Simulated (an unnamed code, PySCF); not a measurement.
Breaking the Ga1–H2 bond in GaH3O2 (SMILES [OH][GaH][OH]) (multiplicity 1 held, fragments rigid). Energies count from the point at 1.547 Å.
Geometry at that point (charge 0, multiplicity 1):
```
atom    x (Å)    y (Å)    z (Å)
----  -------  -------  -------
Ga    -0.2440  -0.1775  -0.1512
H     -1.3542  -1.0163  -0.8271
O      0.0204   1.5378  -0.5766
H      0.7423   1.9403  -0.0819
O      0.9023  -0.7560   1.1056
H      0.7953  -1.6758   1.3651
```

```tsv
level	energy at R = 4.950 Å (eV)	cost
R-HF/3-21G	7.353	-
U-HF/cc-pVTZ	2.822	-
R-PBE/cc-pVTZ	4.625	×1
U-PBE/cc-pVTZ	3.457	-
R-r2SCAN/cc-pVTZ	5.063	×2
R-B3LYP/LANL2DZ	5.407	-
R-B3LYP/cc-pVTZ	5.134	×1
U-B3LYP/cc-pVTZ	3.591	-
R-wB97X-V/cc-pVTZ	6.486	×3
U-wB97X-V/cc-pVTZ	3.730	-
U-MP2/cc-pVTZ	3.481	-
R-SCS-MP2/cc-pVTZ	4.574	-
U-SCS-MP2/cc-pVTZ	3.623	-
R-CCSD/cc-pVTZ	4.083	-
R-CCSD(T)/cc-pVTZ	3.266	×7
U-CCSD(T)/cc-pVTZ	3.620	-
SC-NEVPT2 on CASSCF(2,2)/cc-pVTZ	3.421	-
FIC-NEVPT4(SD) on CASSCF(2,2)/cc-pVTZ	3.619	-
FIC-MRCISD on CASSCF(2,2)/cc-pVTZ	3.573	-
FIC-MRCISD+Q on CASSCF(2,2)/cc-pVTZ	3.649	-
```

The rows run from 2.822 (U-HF/cc-pVTZ) to 7.353 eV (R-HF/3-21G). In cc-pVTZ the value moves U-HF 2.822, U-MP2 3.481, U-CCSD(T) 3.620, a shift of 0.798 from U-HF to U-CCSD(T). The 3 U-functionals in cc-pVTZ without D3 or D4 span 0.273, from U-PBE to U-wB97X-V. At this length restricted coupled cluster breaks down: R-CCSD ends too high (4.083 eV) and R-CCSD(T) too low (3.266 eV, against 3.620 for U-CCSD(T) and 3.649 for FIC-MRCISD+Q), a failure of the method on a closed-shell reference and not the bond's true energy.

Restricted levels (R-, RO-) in cc, def2 and unpolarised 6-31G sets keep to the state of the molecule at rest. U- levels take the lowest unrestricted solution at each point, which mixes spins at long bonds. Active spaces are followed from a long bond inwards. Levels need not reach the same state.

Correlated levels freeze the cores. Filled d and f shells under p-block atoms count as core. Rows in 3-21G, LANL2DZ carry no dispersion term and start afresh at each structure; the Pople sets are all-electron and without relativity. LANL2DZ brings its own core potentials from Na on.

Doubts at one or more of the structures used: a restricted determinant that unrestricted orbitals would lower (R-HF/3-21G, R-PBE/cc-pVTZ, R-r2SCAN/cc-pVTZ, R-B3LYP/cc-pVTZ, R-wB97X-V/cc-pVTZ, R-SCS-MP2/cc-pVTZ, R-CCSD/cc-pVTZ, R-CCSD(T)/cc-pVTZ); a spin-contaminated determinant (U-HF/cc-pVTZ, U-PBE/cc-pVTZ, U-B3LYP/cc-pVTZ, U-wB97X-V/cc-pVTZ, U-MP2/cc-pVTZ, U-SCS-MP2/cc-pVTZ, U-CCSD(T)/cc-pVTZ); other coupled-cluster roots lie near (R-CCSD/cc-pVTZ, R-CCSD(T)/cc-pVTZ); T1 above 0.05 (R-CCSD/cc-pVTZ, R-CCSD(T)/cc-pVTZ).

The values were computed with the unnamed code (Gaussian orbitals); PySCF for 3-21G rows, LANL2DZ rows. Each number belongs to the level named beside it.

Costs are rough ratios of core time to R-PBE/cc-pVTZ (about 6 s over the structures, on one shared machine); a dash marks a level with no comparable run of its own.

The unnamed code is a program for electronic structure.
